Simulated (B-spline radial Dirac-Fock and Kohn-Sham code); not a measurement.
**Scattering functions of Fm⁹⁹⁺**

System: Fm⁹⁹⁺, 1s1.

The run's input, task.json:

```json
{"items": [{
  "Z": 100,
  "q": 99,
  "cfg": [[1, 0, 1]],
  "A": 257,
  "rrms": 5.8852,
  "do": ["scatter"],
  "s": [0.0, 0.05, 0.1, 0.15, 0.2, 0.25, 0.3, 0.35, 0.4, 0.45, 0.5, 0.6, 0.7, 0.8, 0.9, 1.0, 1.1, 1.2, 1.4, 1.6, 1.8, 2.0, 2.5, 3.0, 3.5, 4.0, 5.0, 6.0],
  "pz": [0, 0.1, 0.2, 0.3, 0.4, 0.5, 0.6, 0.8, 1.0, 1.2, 1.4, 1.6, 1.8, 2.0, 2.5, 3.0, 4.0, 5.0, 7.0, 10.0, 15.0, 20.0, 30.0, 40.0, 60.0, 100.0],
  "hv_scatter": [1000, 2000, 10000, 17479.3, 30000, 100000, 200000, 1000000]
}]}
```

Launch: `python xray_run.py task.json out`

The computed values come from a radial atomic solver: Dirac-Fock orbitals of the configuration average with a finite nucleus. f₀ is the Fourier transform of the spherical electron density, S the Waller-Hartree incoherent function, and s = sin θ/λ. The electron scattering factor follows from the Mott-Bethe formula f_e = 0.023934 Å⁻¹·(Z − f₀)/s².

```tsv
s (Å⁻¹)	f₀	S	f_e (Å)
0	1.000	0.000	–
0.05	1.000	0.000	947.786
0.1	1.000	0.000	236.947
0.15	1.000	0.000	105.310
0.2	1.000	0.000	59.237
0.25	1.000	0.000	37.911
0.3	1.000	0.000	26.327
0.35	1.000	0.000	19.343
0.4	1.000	0.000	14.809
0.45	1.000	0.001	11.701
0.5	1.000	0.001	9.478
0.6	0.999	0.001	6.582
0.7	0.999	0.001	4.836
0.8	0.999	0.002	3.702
0.9	0.999	0.002	2.925
1	0.999	0.003	2.370
1.1	0.998	0.004	1.958
1.2	0.998	0.004	1.645
1.4	0.997	0.006	1.209
1.6	0.996	0.008	0.926
1.8	0.995	0.010	0.731
2	0.994	0.012	0.592
2.5	0.991	0.018	0.379
3	0.987	0.026	0.263
3.5	0.982	0.035	0.193
4	0.977	0.046	0.148
5	0.964	0.070	0.095
6	0.949	0.099	0.066
```

f₀ starts at the number of electrons, 1. The sum of ⟨r²⟩ over the electrons is 0.0002005 bohr². For an ion f_e diverges as s goes to zero, because of the net charge.
